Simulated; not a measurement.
Reaction (formal exchange of groups at a Zn–Ga bond): `B[CH2][Zn][GaH2]` + `[AlH2][SiH3]` → `B[CH2][Zn][AlH][SiH3]` + `[GaH3]`

Calculated with an electronic-structure code (gas phase, PBE0-D4/def2-TZVP geometries, no zero-point term in ΔE). CCSD(T)/CBS is the MP2 limit (def2-TZVPP, def2-QZVPP) plus CCSD(T) − MP2 in def2-TZVPP, frozen cores. This one scheme is used for every species. For Ga outer-core shells are correlated without core-valence functions, which leaves a few kJ/mol of doubt a bond. Scalar relativity is left out up to krypton. One conformer a species, not always the lowest.

| species | CCSD/def2-TZVPP energy (Eh) |
| --- | --- |
| `B[CH2][Zn][GaH2]` | -3768.09613 |
| `[AlH2][SiH3]` | -534.01076 |
| `B[CH2][Zn][AlH][SiH3]` | -2376.88304 |
| `[GaH3]` | -1925.21977 |

Work out ΔE.

ΔE = (-2376.88304) + (-1925.21977) − (-3768.09613) − (-534.01076) = 0.00408 Eh = +10.7 kJ/mol. CCSD(T)/CBS gives +13.4 kJ/mol.

Largest T1 diagnostic among the species: 0.014.

Leaving LDA and LC-ωPBE aside and taking each functional with its dispersion term where it has one, the values, not all of them listed here, spread over 6.8 kJ/mol, from revPBE-D4 to BHLYP-D4.

Wall-clock times of runs on species here: PBE0-D4/def2-TZVP vibrational analysis (4 runs), 14 s to 2.3 min each. They ran on 2 to 4 threads of AMD EPYC 7R13 or Arm Neoverse V2 (where recorded), plus one NVIDIA H100 GPU for one of the runs. Some shared hosts and GPUs; development build.
